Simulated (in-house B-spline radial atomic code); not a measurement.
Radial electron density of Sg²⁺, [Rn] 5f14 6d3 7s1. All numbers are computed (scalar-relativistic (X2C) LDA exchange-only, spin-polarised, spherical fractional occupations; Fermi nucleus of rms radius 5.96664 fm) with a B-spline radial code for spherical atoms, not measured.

One-electron X2C: radii and densities carry no picture-change correction, so inner-shell <1/r> comes out high (for 1s by about 2 % at Z = 33, 5 % at 54, 10 % at 75, 30 % at 118) and <r> low.

Columns: r (bohr), 4πr²n(r) (electrons per bohr), bar.

```
0.000189    16.59 ###
0.000237    21.39 ####
0.000299    27.37 ######
0.000376    34.54 #######
0.000473    43.18 #########
0.000596    53.57 ###########
 0.00075    65.76 #############
0.000944     79.9 ################
 0.00119    96.01 ####################
 0.00149    113.1 #######################
 0.00188    131.7 ###########################
 0.00237    149.8 ###############################
 0.00298    165.7 ##################################
 0.00375    177.3 ####################################
 0.00472    182.3 #####################################
 0.00594    179.1 #####################################
 0.00747    168.1 ##################################
 0.00941    152.6 ###############################
  0.0118    140.3 #############################
  0.0149    140.2 #############################
  0.0187    157.9 ################################
  0.0236    189.5 #######################################
  0.0297    215.2 ############################################
  0.0374    214.5 ############################################
   0.047    188.7 #######################################
  0.0592      170 ###################################
  0.0745    187.6 ######################################
  0.0938    214.3 ############################################
   0.118    195.7 ########################################
   0.148    150.9 ###############################
   0.187    147.3 ##############################
   0.235    164.2 ##################################
   0.296    129.6 ##########################
   0.373    75.95 ################
   0.469    62.43 #############
    0.59    61.95 #############
   0.743    47.03 ##########
   0.935    30.38 ######
    1.18    18.95 ####
    1.48    10.78 ##
    1.86    5.336 #
    2.34    2.542 #
    2.95    1.137 
    3.71   0.3858 
    4.67  0.07853 
    5.88 0.008164 
     7.4 0.0003764 
    9.32 6.308e-06
```

On this grid the curve has 4 maxima, near 0.00472, 0.0297, 0.0938, 0.235 bohr.

The 7s up radial function P(r) = rR(r), positive near the nucleus:

```json
{"r (bohr)": "0.000189", "P": "0.02843"}
{"r (bohr)": "0.000299", "P": "0.03644"}
{"r (bohr)": "0.000473", "P": "0.0456"}
{"r (bohr)": "0.00075", "P": "0.05589"}
{"r (bohr)": "0.00119", "P": "0.06664"}
{"r (bohr)": "0.00188", "P": "0.07608"}
{"r (bohr)": "0.00298", "P": "0.08087"}
{"r (bohr)": "0.00472", "P": "0.07485"}
{"r (bohr)": "0.00747", "P": "0.0497"}
{"r (bohr)": "0.0149", "P": "-0.03318"}
{"r (bohr)": "0.0236", "P": "-0.08893"}
{"r (bohr)": "0.0374", "P": "-0.0714"}
{"r (bohr)": "0.0592", "P": "0.05536"}
{"r (bohr)": "0.0938", "P": "0.1223"}
{"r (bohr)": "0.148", "P": "-0.07852"}
{"r (bohr)": "0.235", "P": "-0.1268"}
{"r (bohr)": "0.373", "P": "0.2217"}
{"r (bohr)": "0.59", "P": "-0.03326"}
{"r (bohr)": "0.935", "P": "-0.3614"}
{"r (bohr)": "1.48", "P": "0.2427"}
{"r (bohr)": "2.34", "P": "0.7315"}
{"r (bohr)": "3.71", "P": "0.422"}
{"r (bohr)": "5.88", "P": "0.06545"}
{"r (bohr)": "9.32", "P": "0.001764"}
```

Run time: the calculation behind this took 0.28 s of wall time on one thread (processor not recorded).
